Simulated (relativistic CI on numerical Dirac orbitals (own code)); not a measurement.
## One change at a time: Cn LVI

Base calculation: Dirac-Coulomb-Breit CI, orbitals from a KLI potential per configuration, a model potential for QED, unscaled Slater integrals.

Configurations in the expansion (outside the closed core [Ar] 3d10): 4s2 4p6 4d10 4f11, 4s2 4p6 4d9 4f12, 4s2 4p6 4d8 4f13, 4s2 4p6 4d10 4f10 5s, 4s2 4p6 4d10 4f9 5s2, 4s2 4p5 4d10 4f12, 4s2 4p6 4d10 4f10 5p, 4s2 4p6 4d10 4f10 5d, 4s2 4p4 4d10 4f13, 4s 4p6 4d10 4f12, 4s2 4p5 4d9 4f13, 4p6 4d10 4f13, 4s 4p6 4d9 4f13, 4s 4p5 4d10 4f13, 4s 4p6 4d10 4f11 5s, 4p6 4d10 4f12 5s. Levels of other configurations are missing.

Variants: (1) Breit term removed. Shifts of the energy above 4s2 4p6 4d10 4f11 4I°_15/2, in eV, for the lowest level and the first level of each name with at least 55 % of one term (blank where a level changes its place among those of its configuration and J or its character, or is not in the variant):

| Level | Base | Δ(1) |
| --- | --- | --- |
| 4s2 4p6 4d10 4f11 4I°_15/2 | 0.000 | 0.000 |
| 4s2 4p6 4d10 4f11 2D°_5/2 | 17.721 | -1.174 |
| 4s2 4p6 4d10 4f11 4I°_13/2 | 37.046 | +0.766 |
| 4s2 4p6 4d10 4f11 4F°_7/2 | 44.882 | +0.116 |
| 4s2 4p6 4d10 4f11 4G°_9/2 | 48.756 | +0.117 |
| 4s2 4p6 4d10 4f11 2P°_1/2 | 51.445 | -0.137 |
| 4s2 4p6 4d10 4f11 2I°_13/2 | 52.252 | +1.022 |
| 4s2 4p6 4d10 4f11 2L°_17/2 | 54.243 | +1.656 |
| 4s2 4p6 4d10 4f11 4D°_7/2 | 55.612 | -0.080 |
| 4s2 4p6 4d10 4f11 2G°_7/2 | 67.590 | +0.116 |
| 4s2 4p6 4d10 4f11 4I°_11/2 | 77.251 | +1.600 |
| 4s2 4p6 4d10 4f11 2K°_13/2 | 86.845 | +2.086 |
| 4s2 4p6 4d10 4f11 2L°_15/2 | 91.176 | +2.415 |
| 4s2 4p6 4d10 4f11 4D°_1/2 | 93.600 | +0.950 |
| 4s2 4p6 4d9 4f12 4K_17/2 | 504.087 | +2.384 |
| 4s2 4p6 4d9 4f12 4H_13/2 | 506.754 | +1.843 |
| 4s2 4p6 4d9 4f12 4I_15/2 | 513.373 | +2.170 |

At this charge energies of transitions that change n are usually good to better than 1 %, and those within a shell (Δn = 0) to a few per cent.

Ionisation energy from the two ground configurations alone: base 3311.8 eV; Breit term removed 3312.97 eV.

LS names give the leading component of a level, which can be under half, so a name can repeat, a term be missing and a line seem to break the LS rules.

Of two timed runs behind this, the shorter needed 1.2 s of wall time and the longer 1.3 s, on one thread (processor not recorded).
